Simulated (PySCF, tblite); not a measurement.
C7H14P (charge +1).
Geometry (GFN2-xTB, Å), atoms numbered from 1 in this order:
```xyz
22
C7H14P angstrom
C     -2.023   -1.748   -1.236
C     -1.773   -1.144   -0.084
P     -0.324   -0.103    0.183
C     -0.435    0.579    1.851
C     -0.291    1.199   -1.058
C     -0.357    2.492   -0.784
C      1.190   -1.107   -0.012
C      2.450   -0.277    0.214
H     -1.374   -1.659   -2.093
H     -2.898   -2.362   -1.369
H     -2.437   -1.234    0.766
H      0.388    1.270    2.031
H     -1.384    1.102    1.967
H     -0.383   -0.237    2.573
H     -0.218    0.835   -2.076
H     -0.334    3.230   -1.569
H     -0.433    2.874    0.221
H      1.175   -1.522   -1.024
H      1.133   -1.941    0.694
H      2.524    0.059    1.245
H      3.328   -0.880   -0.003
H      2.466    0.594   -0.439
```

Structure optimised with GFN2-xTB, isolated species.

Take the most abundant isotopes and a rigid rotor. The values belong to one conformer with, in the numbering `[CH2:1]=[CH:2][P+:3]([CH3:4])([CH:5]=[CH2:6])[CH2:7][CH3:8]`, C1–C2–P3–C4 177°, C2–P3–C5–C6 118°, C2–P3–C7–C8 180°.

(1) What are A, B and C (GHz)?

(2) Classify the top.

(3) Is it planar, by Δ = Ic − Ia − Ib?

(4) Give the other two planar moments, Paa and Pbb, and the rms extents of the mass along the axes.

(5) Estimate the classical rotational partition function at 100 K, 298.15 K and 500 K.

Answers

(1) Ia = 289.26, Ib = 354.94, Ic = 440.02 u·Å²; 505379 MHz·u·Å²/I gives 1747, 1424 and 1149 MHz, that is A = 1.7472, B = 1.4238, C = 1.1485 GHz.

(2) An asymmetric top. Ray's parameter κ = (2B − A − C)/(A − C) = -0.080; −1 is the prolate and +1 the oblate limit.

(3) Not planar: Δ = Ic − Ia − Ib = -204.18 u·Å². For a rigid frame Δ = −2 Σ m c², so Σ m c² = 102.09 u·Å² lies off the ab plane: 30.66 from hydrogen and 71.44 from heavier atoms. The atom farthest from that plane is 2.55 Å away.

(4) Paa = Σ m a² = (Ib + Ic − Ia)/2 = 252.85 and Pbb = Σ m b² = (Ia + Ic − Ib)/2 = 187.16 u·Å². With the mass M = 129.08 u, the rms extents √(P/M) along a, b and c are 1.40, 1.20, 0.89 Å.

(5) Point group C1, symmetry number σ = 1; q = (√π/σ)·√((kT/h)³/(ABC)), k/h = 20836.6 MHz/K: 99700 at 100 K, 513000 at 298.15 K, 1120000 at 500 K.

Its lowest GFN2-xTB frequency is 12 cm⁻¹, too small to tell a flat minimum from a shallow saddle. These are rigid-rotor constants of the computed structure; measured ground-state constants (B0) also hold zero-point vibration.

Cost: one of the runs behind this, the PBE0/pcSseg-1 NMR shielding run (22 atoms in its input), took 2.4 min of wall time on one thread (processor not recorded).
